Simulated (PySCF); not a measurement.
PySCF input for C₆H₁₄S₂, SMILES C(SC)CCCSC, r2SCAN/def2-SVP. Geometry: B3LYP-D3(BJ)/def2-SVP. One conformer was computed; it need not be the lowest.

```python
import numpy as np
from pyscf import gto, scf, dft, lo
from pyscf.data import radii
from pyscf.prop.polarizability import rks as pol

mol = gto.M(
    atom='''
    C     0.62308032    4.67691522    0.00000000
    S    -0.65672004    3.38559640   -0.00000000
    C     0.41809934    1.90620834    0.00000000
    C    -0.42672157    0.63534345   -0.00000000
    C     0.42672157   -0.63534346    0.00000000
    C    -0.41809934   -1.90620834   -0.00000000
    S     0.65672004   -3.38559639    0.00000000
    C    -0.62308032   -4.67691522   -0.00000000
    H     1.25627832    4.61416132   -0.89890873
    H     0.10524012    5.64654142    0.00000000
    H     1.25627832    4.61416132    0.89890873
    H     1.06984225    1.93421061    0.88994432
    H     1.06984226    1.93421062   -0.88994433
    H    -1.08860398    0.63923260   -0.88347310
    H    -1.08860399    0.63923260    0.88347311
    H     1.08860398   -0.63923260    0.88347310
    H     1.08860399   -0.63923260   -0.88347311
    H    -1.06984226   -1.93421062    0.88994433
    H    -1.06984225   -1.93421061   -0.88994432
    H    -1.25627832   -4.61416132    0.89890873
    H    -0.10524012   -5.64654142   -0.00000000
    H    -1.25627832   -4.61416132   -0.89890873
    ''',
    basis='def2-SVP',
    charge=0,
    spin=0,
    symmetry=True,
    max_memory=1600,
    verbose=4,
)
mf = dft.RKS(mol, xc='r2scan').density_fit(auxbasis='def2-universal-jkfit')
mf.grids.level = 4
mf.conv_tol = 1e-10
mf.max_cycle = 100
mf.kernel()
mf.analyze()

# [left out here: the lines that compute and print the populations, bond orders, multipoles, ESP charges and polarizability]
```

It prints:

```
PySCF version 2.14.0

[INPUT] verbose = 4
[INPUT] num. atoms = 22
[INPUT] num. electrons = 82
[INPUT] charge = 0
[INPUT] spin (= nelec alpha-beta = 2S) = 0
[INPUT] symmetry True subgroup None
[INPUT] Mole.unit = angstrom
[INPUT] Symbol           X                Y                Z      unit          X                Y                Z       unit  Magmom
[INPUT]  1 C      0.623080320000   4.676915220000   0.000000000000 AA    1.177451158406   8.838088873610   0.000000000000 Bohr   0.0
[INPUT]  2 S     -0.656720040000   3.385596400000   0.000000000000 AA   -1.241021016113   6.397849964313   0.000000000000 Bohr   0.0
[INPUT]  3 C      0.418099340000   1.906208340000   0.000000000000 AA    0.790093245461   3.602211698962   0.000000000000 Bohr   0.0
[INPUT]  4 C     -0.426721570000   0.635343450000   0.000000000000 AA   -0.806386898744   1.200625115536   0.000000000000 Bohr   0.0
[INPUT]  5 C      0.426721570000  -0.635343460000   0.000000000000 AA    0.806386898744  -1.200625134434   0.000000000000 Bohr   0.0
[INPUT]  6 C     -0.418099340000  -1.906208340000   0.000000000000 AA   -0.790093245461  -3.602211698962   0.000000000000 Bohr   0.0
[INPUT]  7 S      0.656720040000  -3.385596390000   0.000000000000 AA    1.241021016113  -6.397849945416   0.000000000000 Bohr   0.0
[INPUT]  8 C     -0.623080320000  -4.676915220000   0.000000000000 AA   -1.177451158406  -8.838088873610   0.000000000000 Bohr   0.0
[INPUT]  9 H      1.256278320000   4.614161320000  -0.898908730000 AA    2.374021961029   8.719501189362  -1.698691310681 Bohr   0.0
[INPUT] 10 H      0.105240120000   5.646541420000   0.000000000000 AA    0.198875004116  10.670416834813   0.000000000000 Bohr   0.0
[INPUT] 11 H      1.256278320000   4.614161320000   0.898908730000 AA    2.374021961029   8.719501189362   1.698691310681 Bohr   0.0
[INPUT] 12 H      1.069842250000   1.934210610000   0.889944320000 AA    2.021708848988   3.655128320128   1.681751030912 Bohr   0.0
[...]
MO #171 (Bu #56), energy= 2.47289651930963 occ= 0
MO #172 (Ag #57), energy= 2.51024006776697 occ= 0
MO #173 (Bu #57), energy= 2.5385178871974 occ= 0
MO #174 (Ag #58), energy= 2.60205142137613 occ= 0
MO #175 (Bg #30), energy= 2.61447155516091 occ= 0
MO #176 (Bu #58), energy= 2.65614387632633 occ= 0
MO #177 (Ag #59), energy= 2.71636067023146 occ= 0
MO #178 (Bu #59), energy= 2.72319861578234 occ= 0
MO #179 (Ag #60), energy= 2.84282084831804 occ= 0
MO #180 (Bg #31), energy= 2.88734221533332 occ= 0
MO #181 (Bu #60), energy= 2.89163964451811 occ= 0
MO #182 (Au #31), energy= 2.93129463671037 occ= 0
MO #183 (Ag #61), energy= 2.9317943292582 occ= 0
MO #184 (Bg #32), energy= 2.93346712760524 occ= 0
MO #185 (Bu #61), energy= 2.96437522036033 occ= 0
MO #186 (Ag #62), energy= 2.9667288774253 occ= 0
MO #187 (Au #32), energy= 3.00641497189012 occ= 0
MO #188 (Bu #62), energy= 3.05774550748252 occ= 0
MO #189 (Bg #33), energy= 3.11471195141696 occ= 0
MO #190 (Au #33), energy= 3.12362172123889 occ= 0
 ** Mulliken pop on meta-lowdin orthogonal AOs  **
 ** Mulliken pop  **
pop of  0 C 1s            1.99986
pop of  0 C 2s            1.06388
pop of  0 C 3s            0.00356
pop of  0 C 2px           1.05914
pop of  0 C 2py           1.06468
pop of  0 C 2pz           1.13631
pop of  0 C 3px           0.00297
pop of  0 C 3py           0.00246
pop of  0 C 3pz           0.00280
pop of  0 C 3dxy          0.00182
pop of  0 C 3dyz          0.00042
pop of  0 C 3dz^2         0.00119
pop of  0 C 3dxz          0.00153
pop of  0 C 3dx2-y2       0.00039
pop of  1 S 1s            2.00000
pop of  1 S 2s            1.99986
pop of  1 S 3s            1.72112
pop of  1 S 4s            0.00568
pop of  1 S 2px           1.99988
pop of  1 S 2py           1.99984
pop of  1 S 2pz           1.99995
pop of  1 S 3px           1.33342
pop of  1 S 3py           0.96299
pop of  1 S 3pz           1.95108
pop of  1 S 4px           0.00179
pop of  1 S 4py           0.00716
pop of  1 S 4pz           0.00207
pop of  1 S 3dxy          0.01120
pop of  1 S 3dyz          0.00158
pop of  1 S 3dz^2         0.00460
pop of  1 S 3dxz          0.00239
pop of  1 S 3dx2-y2       0.00377
pop of  2 C 1s            1.99986
pop of  2 C 2s            1.04514
pop of  2 C 3s            0.00315
pop of  2 C 2px           1.04294
pop of  2 C 2py           0.98162
pop of  2 C 2pz           1.12304
pop of  2 C 3px           0.00227
pop of  2 C 3py           0.00200
pop of  2 C 3pz           0.00258
pop of  2 C 3dxy          0.00168
pop of  2 C 3dyz          0.00077
pop of  2 C 3dz^2         0.00099
pop of  2 C 3dxz          0.00161
pop of  2 C 3dx2-y2       0.00060
pop of  3 C 1s            1.99986
pop of  3 C 2s            0.99961
pop of  3 C 3s            0.00321
pop of  3 C 2px           1.04970
pop of  3 C 2py           0.98762
pop of  3 C 2pz           1.10881
pop of  3 C 3px           0.00268
pop of  3 C 3py           0.00269
pop of  3 C 3pz           0.00268
pop of  3 C 3dxy          0.00085
pop of  3 C 3dyz          0.00033
pop of  3 C 3dz^2         0.00073
pop of  3 C 3dxz          0.00141
pop of  3 C 3dx2-y2       0.00054
pop of  4 C 1s            1.99986
pop of  4 C 2s            0.99961
pop of  4 C 3s            0.00321
pop of  4 C 2px           1.04970
pop of  4 C 2py           0.98762
pop of  4 C 2pz           1.10881
pop of  4 C 3px           0.00268
pop of  4 C 3py           0.00269
pop of  4 C 3pz           0.00268
pop of  4 C 3dxy          0.00085
pop of  4 C 3dyz          0.00033
pop of  4 C 3dz^2         0.00073
pop of  4 C 3dxz          0.00141
pop of  4 C 3dx2-y2       0.00054
pop of  5 C 1s            1.99986
pop of  5 C 2s            1.04514
pop of  5 C 3s            0.00315
pop of  5 C 2px           1.04294
pop of  5 C 2py           0.98162
pop of  5 C 2pz           1.12304
pop of  5 C 3px           0.00227
pop of  5 C 3py           0.00200
pop of  5 C 3pz           0.00258
pop of  5 C 3dxy          0.00168
pop of  5 C 3dyz          0.00077
pop of  5 C 3dz^2         0.00099
pop of  5 C 3dxz          0.00161
pop of  5 C 3dx2-y2       0.00060
pop of  6 S 1s            2.00000
pop of  6 S 2s            1.99986
pop of  6 S 3s            1.72112
pop of  6 S 4s            0.00568
pop of  6 S 2px           1.99988
pop of  6 S 2py           1.99984
pop of  6 S 2pz           1.99995
pop of  6 S 3px           1.33342
pop of  6 S 3py           0.96299
pop of  6 S 3pz           1.95108
pop of  6 S 4px           0.00179
pop of  6 S 4py           0.00716
pop of  6 S 4pz           0.00207
pop of  6 S 3dxy          0.01120
pop of  6 S 3dyz          0.00158
pop of  6 S 3dz^2         0.00460
pop of  6 S 3dxz          0.00239
pop of  6 S 3dx2-y2       0.00377
pop of  7 C 1s            1.99986
pop of  7 C 2s            1.06388
pop of  7 C 3s            0.00356
pop of  7 C 2px           1.05914
pop of  7 C 2py           1.06468
pop of  7 C 2pz           1.13631
pop of  7 C 3px           0.00297
pop of  7 C 3py           0.00246
pop of  7 C 3pz           0.00280
pop of  7 C 3dxy          0.00182
pop of  7 C 3dyz          0.00042
pop of  7 C 3dz^2         0.00119
pop of  7 C 3dxz          0.00153
pop of  7 C 3dx2-y2       0.00039
pop of  8 H 1s            0.88277
pop of  8 H 2s            0.00776
pop of  8 H 2px           0.00039
pop of  8 H 2py           0.00012
pop of  8 H 2pz           0.00077
pop of  9 H 1s            0.86639
pop of  9 H 2s            0.00838
pop of  9 H 2px           0.00024
pop of  9 H 2py           0.00091
pop of  9 H 2pz           0.00009
pop of  10 H 1s           0.88277
pop of  10 H 2s           0.00776
pop of  10 H 2px          0.00039
pop of  10 H 2py          0.00012
pop of  10 H 2pz          0.00077
pop of  11 H 1s           0.89483
pop of  11 H 2s           0.00730
pop of  11 H 2px          0.00044
pop of  11 H 2py          0.00014
pop of  11 H 2pz          0.00074
pop of  12 H 1s           0.89483
pop of  12 H 2s           0.00730
pop of  12 H 2px          0.00044
pop of  12 H 2py          0.00014
pop of  12 H 2pz          0.00074
pop of  13 H 1s           0.89859
pop of  13 H 2s           0.00773
pop of  13 H 2px          0.00050
pop of  13 H 2py          0.00008
pop of  13 H 2pz          0.00067
pop of  14 H 1s           0.89859
pop of  14 H 2s           0.00773
pop of  14 H 2px          0.00050
pop of  14 H 2py          0.00008
pop of  14 H 2pz          0.00067
pop of  15 H 1s           0.89859
pop of  15 H 2s           0.00773
pop of  15 H 2px          0.00050
pop of  15 H 2py          0.00008
pop of  15 H 2pz          0.00067
pop of  16 H 1s           0.89859
pop of  16 H 2s           0.00773
pop of  16 H 2px          0.00050
pop of  16 H 2py          0.00008
pop of  16 H 2pz          0.00067
pop of  17 H 1s           0.89483
pop of  17 H 2s           0.00730
pop of  17 H 2px          0.00044
pop of  17 H 2py          0.00014
pop of  17 H 2pz          0.00074
pop of  18 H 1s           0.89483
pop of  18 H 2s           0.00730
pop of  18 H 2px          0.00044
pop of  18 H 2py          0.00014
pop of  18 H 2pz          0.00074
pop of  19 H 1s           0.88277
pop of  19 H 2s           0.00776
pop of  19 H 2px          0.00039
pop of  19 H 2py          0.00012
pop of  19 H 2pz          0.00077
pop of  20 H 1s           0.86639
pop of  20 H 2s           0.00838
pop of  20 H 2px          0.00024
pop of  20 H 2py          0.00091
pop of  20 H 2pz          0.00009
pop of  21 H 1s           0.88277
pop of  21 H 2s           0.00776
pop of  21 H 2px          0.00039
pop of  21 H 2py          0.00012
pop of  21 H 2pz          0.00077
 [note: PySCF takes these on meta-Lowdin orbitals]
 ** Mulliken atomic charges  **
charge of    0C =     -0.34100
charge of    1S =     -0.00838
charge of    2C =     -0.20825
charge of    3C =     -0.16071
charge of    4C =     -0.16071
charge of    5C =     -0.20825
charge of    6S =     -0.00838
charge of    7C =     -0.34100
charge of    8H =      0.10819
charge of    9H =      0.12399
charge of   10H =      0.10819
charge of   11H =      0.09655
charge of   12H =      0.09655
charge of   13H =      0.09243
charge of   14H =      0.09243
charge of   15H =      0.09243
charge of   16H =      0.09243
charge of   17H =      0.09655
charge of   18H =      0.09655
charge of   19H =      0.10819
charge of   20H =      0.12399
charge of   21H =      0.10819
Dipole moment(X, Y, Z, Debye):  0.00000, -0.00000, -0.00000
Mulliken charges [-0.1283 -0.1549 -0.1113 -0.0416 -0.0416 -0.1113 -0.1549 -0.1283  0.0739
  0.0814  0.0739  0.0615  0.0615  0.042   0.042   0.042   0.042   0.0615
  0.0615  0.0739  0.0814  0.0739] spin [0. 0. 0. 0. 0. 0. 0. 0. 0. 0. 0. 0. 0. 0. 0. 0. 0. 0. 0. 0. 0. 0.]
lowdin charges [-0.1708  0.1829 -0.136  -0.0537 -0.0537 -0.136   0.1829 -0.1708  0.0246
  0.0354  0.0246  0.0199  0.0199  0.0265  0.0265  0.0265  0.0265  0.0199
  0.0199  0.0246  0.0354  0.0246] spin [0. 0. 0. 0. 0. 0. 0. 0. 0. 0. 0. 0. 0. 0. 0. 0. 0. 0. 0. 0. 0. 0.]
meta_lowdin charges [-0.341  -0.0084 -0.2082 -0.1607 -0.1607 -0.2082 -0.0084 -0.341   0.1082
  0.124   0.1082  0.0966  0.0966  0.0924  0.0924  0.0924  0.0924  0.0966
  0.0966  0.1082  0.124   0.1082] spin [0. 0. 0. 0. 0. 0. 0. 0. 0. 0. 0. 0. 0. 0. 0. 0. 0. 0. 0. 0. 0. 0.]
IAO charges [-0.4851  0.0679 -0.3134 -0.2367 -0.2367 -0.3134  0.0679 -0.4851  0.1421
  0.1616  0.1421  0.1307  0.1307  0.1301  0.1301  0.1301  0.1301  0.1307
  0.1307  0.1421  0.1616  0.1421] spin [0. 0. 0. 0. 0. 0. 0. 0. 0. 0. 0. 0. 0. 0. 0. 0. 0. 0. 0. 0. 0. 0.]
bond order C1-S2: Mayer 1.005, Wiberg (Lowdin) 1.153
bond order S2-C3: Mayer 1.004, Wiberg (Lowdin) 1.118
bond order C3-C4: Mayer 1.055, Wiberg (Lowdin) 1.059
bond order C4-C5: Mayer 1.082, Wiberg (Lowdin) 1.030
bond order C5-C6: Mayer 1.055, Wiberg (Lowdin) 1.059
bond order C6-S7: Mayer 1.004, Wiberg (Lowdin) 1.118
bond order S7-C8: Mayer 1.005, Wiberg (Lowdin) 1.153
bond order C1-H9: Mayer 0.965, Wiberg (Lowdin) 0.976
bond order C1-H10: Mayer 0.971, Wiberg (Lowdin) 0.977
bond order C1-H11: Mayer 0.965, Wiberg (Lowdin) 0.976
bond order C3-H12: Mayer 0.942, Wiberg (Lowdin) 0.951
bond order C3-H13: Mayer 0.942, Wiberg (Lowdin) 0.951
bond order C4-H14: Mayer 0.943, Wiberg (Lowdin) 0.934
bond order C4-H15: Mayer 0.943, Wiberg (Lowdin) 0.934
bond order C5-H16: Mayer 0.943, Wiberg (Lowdin) 0.934
bond order C5-H17: Mayer 0.943, Wiberg (Lowdin) 0.934
bond order C6-H18: Mayer 0.942, Wiberg (Lowdin) 0.951
bond order C6-H19: Mayer 0.942, Wiberg (Lowdin) 0.951
bond order C8-H20: Mayer 0.965, Wiberg (Lowdin) 0.976
bond order C8-H21: Mayer 0.971, Wiberg (Lowdin) 0.977
bond order C8-H22: Mayer 0.965, Wiberg (Lowdin) 0.976
dipole / D [ 0. -0. -0.] traceless quadrupole (Buckingham) / D A [[-3.5691 16.9563 -0.    ]
 [16.9563  6.9857 -0.    ]
 [-0.     -0.     -3.4165]]
ESP charges [-0.4526 -0.1979 -0.102  -0.0879 -0.0879 -0.102  -0.1979 -0.4526  0.1523
  0.2038  0.1523  0.1009  0.1009  0.0651  0.0651  0.0651  0.0651  0.1009
  0.1009  0.1523  0.2038  0.1523]
Isotropic polarizability 102.408690379
Polarizability anisotropy 65.2527644321
 [note: both in bohr^3; this anisotropy uses only the diagonal elements in the input axes and omits the xy element (5.16), so it is slightly below the rotationally invariant value]
```

The run converged.
